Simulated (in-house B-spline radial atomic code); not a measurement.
# LC-wPBE excitations of No

Method: LC-wPBE. Computed with an all-electron radial atomic-structure program (B-spline basis): linear response of the closed shell [Rn] 5f14 7s2 with the functional's adiabatic kernel; scalar-relativistic (spin-free one-electron X2C), finite nucleus, no spin-orbit coupling, no double excitations, S, P, D and F terms only; shells from n = 5 respond. Only terms of natural parity with L up to 3 were computed.

Spin-orbit coupling is strong here, so these LS terms don't match observed levels.

Command:
```bash
python run_td.py task.json out
```
Settings (radii: box in bohr, nucleus in fm):
```
Z                        102
electrons                102
configuration            [Rn] 5f14 7s2
hamiltonian              x2c
method                   lc_wpbe
box_radius               75
rms_radius               5.89892
intervals                76
```

Run time, properties included: 9.8 s on 1 thread of Arm Neoverse N1 (shared host).

The lowest states, in the order of their Tamm-Dancoff energies; the method's threshold (minus the highest occupied level) is 6.427 eV. Labels give the largest channel, * marks a mixed state, and oscillator strengths are full-response dipole values. Semilocal kernels can invert the small singlet-triplet splittings of Rydberg terms. Energies in eV:

| state | full response | Tamm-Dancoff | oscillator strength |
| --- | --- | --- | --- |
| 7s → 7p 3P | 2.346 | 2.527 | - |
| 7s → 6d 3D | 3.168 | 3.254 | - |
| 7s → 7p 1P | 3.472 | 3.524 | 1.82 |
| 7s → 6d 1D | 3.986 | 4.021 | - |
| 7s → 8s 3S | ? | ? | - |
| 7s → 8s 1S | 4.457 | 4.468 | - |
| 7s → 8p 3P | 4.973 | 4.983 | - |
| 7s → 8p 1P | 5.072 | 5.078 | 0.0778 |
| 7s → 7d 3D | ? | ? | - |
| 7s → 7d 1D | 5.224 | 5.229 | - |

Problem. Where does 7s → 7d 3D lie?

Solution. At 5.170 eV in full response, 5.175 eV in Tamm-Dancoff.

Problem. Where does 7s → 8s 3S lie?

Solution. At 4.190 eV in full response, 4.204 eV in Tamm-Dancoff.

Problem. How large is the singlet-triplet splitting of 7s → 7p (P terms) in Tamm-Dancoff?

Solution. 0.998 eV, from the unrounded values.

Problem. What polarisabilities and dispersion coefficient does the method give?

Solution. Dipole 128.9 bohr³, quadrupole 2115 bohr⁵, C6 1861 hartree·bohr⁶ for two such species. Recommended dipole value: 110 ± 6 bohr³ (Schwerdtfeger and Nagle, table of static dipole polarizabilities (2023 update)), which includes relativity and correlation.
